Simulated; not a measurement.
Reactions of ClGeH₅O₂Si, SMILES `[OH][GeH2][SiH](O)Cl`.

Gas-phase electronic energies from the program, PBE0-D4/def2-TZVP geometries. CBS: MP2 limit from def2 TZ/QZ plus the TZ coupled-cluster correction, frozen cores. This one scheme is used for every species. Functionals use def2-TZVPP. For Ge outer-core shells are correlated without core-valence functions, which leaves a few kJ/mol of doubt a bond. Scalar relativity is left out up to krypton. One conformer a species, not always the lowest.

```tsv
reaction	HF/CBS(def2) (kJ/mol)	PBE-D4 (kJ/mol)	MP2/CBS(def2) (kJ/mol)	ωB97M-V (kJ/mol)	CCSD(T)/CBS(def2) (kJ/mol)
`[OH][GeH2][SiH](O)Cl` + CH₃OH → `CO[SiH](O)Cl` + `[OH][GeH3]`	-138	-85	-111	-109	-107
`[OH][GeH2][SiH](O)Cl` + `C[SiH](O)F` → `O[Si@H](Cl)C[Si@@H](O)F` + `[OH][GeH3]`	-20	-2	-16	-16	-13
`[OH][GeH2][SiH](O)Cl` + `F[SiH3]` → `O[SiH](Cl)[SiH2]F` + `[OH][GeH3]`	21	25	34	32	30
`[OH][GeH2][SiH](O)Cl` + `[SH][GeH2][Cl]` → `O[SiH](Cl)[S][GeH2][Cl]` + `[OH][GeH3]`	-65	-52	-72	-62	-62
`[OH][GeH2][SiH](O)Cl` + `N[SiH](O)F` → `O[Si@H](F)N[Si@H](O)Cl` + `[OH][GeH3]`	-91	-56	-77	-75	-73
`[OH][GeH2][SiH](O)Cl` + `C=C[SiH](O)[GeH2][OH]` → `[OH][GeH2][GeH2][OH]` + `C=C[Si@H](O)[Si@@H](O)Cl`	0	14	18	19	17
```

Largest T1 diagnostic: 0.012, for `C=C[SiH](O)[GeH2][OH]`.

Wall times of runs on species here (5 to 14 atoms): PBE-D4/def2-TZVPP single point (15 runs), 0.4 to 8 s each on 2 to 4 threads, plus one NVIDIA H100 GPU for 5 of the runs; PBE0-D4/def2-TZVP vibrational analysis (9 runs), 7.5 s to 2.5 min each on 2 to 4 threads. They ran on various AMD EPYC and Intel Xeon processors (where recorded). Some hosts and some GPUs were shared with other jobs. The program was a development build.
